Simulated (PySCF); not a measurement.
Task: What does the HF/6-31G* structure of `C#CC[P@@](C)(=O)O` look like in three dimensions?

Result: 
```xyz
14
C4H7O2P angstrom
C      2.264   -0.138    1.486
C      1.720    0.289    0.522
C      1.034    0.816   -0.660
P     -0.714    0.317   -0.828
C     -1.535    0.733    0.720
O     -1.323    0.861   -2.044
O     -0.669   -1.287   -0.805
H      2.751   -0.522    2.341
H      1.538    0.496   -1.567
H      1.059    1.902   -0.657
H     -1.493    1.804    0.883
H     -2.574    0.435    0.654
H     -1.072    0.227    1.558
H     -0.986   -1.654   -1.624
```

Orientation and origin are arbitrary. Atoms count from 1 in this order. P4 (phosphoryl phosphorus) is distorted tetrahedral (angles from 103.4° to 116.0°). The C–C distances run from 1.187 Å (C1≡C2, drawn triple) to 1.465 Å (C2–C3, drawn single), a spread of 0.278 Å. Of the pairs four or more bonds apart, C2···H13 is among the closest relative to their van der Waals radii: 2.98 Å, 103 % of the sum of Bondi's values. The 2 C–P bonds span 1.801 Å (P4–C5, drawn single) to 1.825 Å (C3–P4, drawn single), a spread of 0.024 Å.

Bonds between heavy atoms (Å): C1≡C2 1.187, C2–C3 1.465, C3–P4 1.825, P4–C5 1.801, P4=O6 1.464, P4–O7 1.606.

Method used: HF/6-31G* geometry optimisation, gas phase (PySCF 2.14.0).

Point group: C1 (no symmetry element, even within 0.4 Å). No HF/6-31G* frequencies stand behind this structure, so it isn't proved a minimum. One conformer, not necessarily the lowest (C2–C3–P4–C5 53°, C3–P4–O7–H -117°).

Timing: a run of the HF/6-31G* geometry optimisation behind this (14 atoms in its input) took 9.8 s on one thread of Intel Xeon 6975P-C, with a peak memory of 0.53 GiB. The host was shared with other jobs, which can slow a run.
